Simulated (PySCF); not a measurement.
C4H8O2. Atoms are numbered in the order given.

```xyz
14

C      2.3790    -0.3167     0.4434
O      1.0777    -0.8400     0.3311
C      0.1970     0.0118    -0.3165
C     -0.4637     1.1368     0.4583
C     -1.2384    -0.0986     0.0402
O     -2.1505    -0.0272    -1.0079
H      2.8359    -0.1335    -0.5491
H      2.9901    -1.0563     0.9805
H      2.3928     0.6368     1.0063
H      0.4169     0.2085    -1.3766
H     -0.2102     1.2399     1.5170
H     -0.6697     2.0675    -0.0778
H     -1.4642    -0.8230     0.8359
H     -2.9518     0.3980    -0.6746
```

Coordinates come from a B3LYP-D3(BJ)/def2-SVP optimisation. One conformer was computed; it need not be the lowest.

The numbers are results of PBE0/def2-TZVP (PySCF), not measurements.

ESP charges are fitted to the potential on shells at 1.4 to 2.0 van der Waals radii. Atomic charges (e):

| atom | meta-Löwdin | IAO | Löwdin | ESP fit | Mulliken |
|---|---|---|---|---|---|
| C1 | -0.12 | -0.20 | -0.36 | -0.20 | -0.22 |
| O2 | ? | -0.38 | 0.18 | -0.31 | -0.26 |
| C3 | 0.09 | 0.06 | -0.32 | 0.22 | 0.05 |
| C4 | ? | -0.36 | -0.23 | -0.65 | -0.27 |
| C5 | 0.09 | 0.07 | -0.34 | 0.14 | 0.01 |
| O6 | ? | -0.54 | 0.01 | -0.61 | -0.42 |
| H7 | ? | 0.12 | 0.10 | 0.08 | 0.11 |
| H8 | ? | 0.16 | 0.11 | 0.14 | 0.14 |
| H9 | ? | 0.12 | 0.10 | 0.10 | 0.11 |
| H10 | 0.11 | 0.14 | 0.14 | 0.12 | 0.10 |
| H11 | ? | 0.16 | 0.14 | 0.23 | 0.12 |
| H12 | ? | 0.16 | 0.13 | 0.21 | 0.12 |
| H13 | 0.11 | 0.14 | 0.14 | 0.09 | 0.10 |
| H14 | 0.34 | 0.36 | 0.18 | 0.42 | 0.31 |

What belongs in the gaps? (Estimate from the structure and the level; the computed values follow.)


- O2, meta-Löwdin: -0.37
- C4, meta-Löwdin: -0.30
- O6, meta-Löwdin: -0.52
- H7, meta-Löwdin: 0.10
- H8, meta-Löwdin: 0.13
- H9, meta-Löwdin: 0.10
- H11, meta-Löwdin: 0.13
- H12, meta-Löwdin: 0.13

Computed Mayer and Wiberg (Löwdin basis) orders of the bonds:
| bond | Mayer | Wiberg |
|---|---|---|
| C1–O2 | 0.98 | 1.51 |
| O2–C3 | 1.07 | 1.50 |
| C3–C4 | 0.97 | 1.22 |
| C3–C5 | 0.92 | 1.22 |
| C4–C5 | 0.97 | 1.23 |
| C5–O6 | 1.13 | 1.62 |
| C1–H7 | 0.97 | 0.93 |
| C1–H8 | 0.97 | 0.94 |
| C1–H9 | 0.97 | 0.93 |
| C3–H10 | 0.96 | 0.83 |
| C4–H11 | 0.94 | 0.87 |
| C4–H12 | 0.94 | 0.87 |
| C5–H13 | 0.97 | 0.84 |
| O6–H14 | 0.89 | 1.01 |
